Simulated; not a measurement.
Reaction (formal exchange of groups at a C–Br bond): `[OH][Zn][CH2]Br` + CH₄ → `C[CH2][Zn][OH]` + HBr

Calculated with an electronic-structure code (gas phase, PBE0-D4/def2-TZVP geometries, no zero-point term in ΔE). CCSD(T)/CBS is the MP2 limit (def2-TZVPP, def2-QZVPP) plus CCSD(T) − MP2 in def2-TZVPP, frozen cores. This one scheme is used for every species. DFT in def2-TZVPP. For Br outer-core shells are correlated without core-valence functions, which leaves a few kJ/mol of doubt a bond. Scalar relativity is left out up to krypton. One conformer a species, not always the lowest.

`[OH][Zn][CH2]Br`:

Cartesian coordinates in Å:
```
O 0.210 -0.367 2.465
Zn -0.026 -0.088 0.731
C -0.125 0.181 -1.174
Br 1.671 -0.137 -1.892
H -0.561 -0.268 3.025
H -0.781 -0.517 -1.689
H -0.388 1.196 -1.466
```

CH₄:

Cartesian coordinates in Å:
```
C 0.000 0.000 0.000
H 0.875 0.363 -0.539
H -0.184 -1.041 -0.265
H -0.868 0.602 -0.269
H 0.177 0.076 1.073
```

`C[CH2][Zn][OH]`:

```xyz
10

C     0.128    1.139    0.963
C     0.804   -0.011    0.220
Zn   -0.372   -1.105   -0.856
O    -1.431   -2.209   -1.768
H    -0.644    0.785    1.651
H     0.849    1.712    1.555
H    -0.353    1.842    0.278
H     1.592    0.372   -0.437
H     1.306   -0.677    0.929
H    -1.879   -1.848   -2.534
```

HBr:

```xyz
2

Br    0.100    0.503    0.491
H    -0.100   -0.503   -0.491
```

```csv
species,B97M-V energy (Eh)
`[OH][Zn][CH2]Br`,-4467.90847
CH₄,-40.53068
`C[CH2][Zn][OH]`,-1934.14290
HBr,-2574.29483
```

Work out ΔE.

ΔE = (-1934.14290) + (-2574.29483) − (-4467.90847) − (-40.53068) = 0.00142 Eh = +3.7 kJ/mol. CCSD(T)/CBS gives +4.3 kJ/mol.

Largest T1 diagnostic among the species: 0.015.

Leaving LDA and LC-ωPBE aside and taking each functional with its dispersion term where it has one, the values, not all of them listed here, spread over 5.7 kJ/mol, from CAM-B3LYP-D4 to BLYP-D4. LDA lies −10.4 kJ/mol from PBE without D4. At CCSD(T), def2-SVP lies −16.8 kJ/mol from the extrapolated value and def2-TZVPP −1.6 kJ/mol.

Wall times of runs on species here (2 to 10 atoms): CCSD(T)/def2-SVP single point (2 runs), 0.2 to 0.45 s each on 2 threads; PBE0-D4/def2-TZVPP single point (4 runs), 0.25 to 3.7 s each on 2 to 4 threads; B97M-V/def2-TZVPP single point (4 runs), 1 to 12 s each on 2 to 4 threads; PBE0-D4/def2-TZVP vibrational analysis (4 runs), 1.7 s to 2.2 min each on 2 to 4 threads. They ran on various AMD EPYC, Arm Neoverse and Intel Xeon processors (where recorded). Some hosts were shared, and the program was a development build.
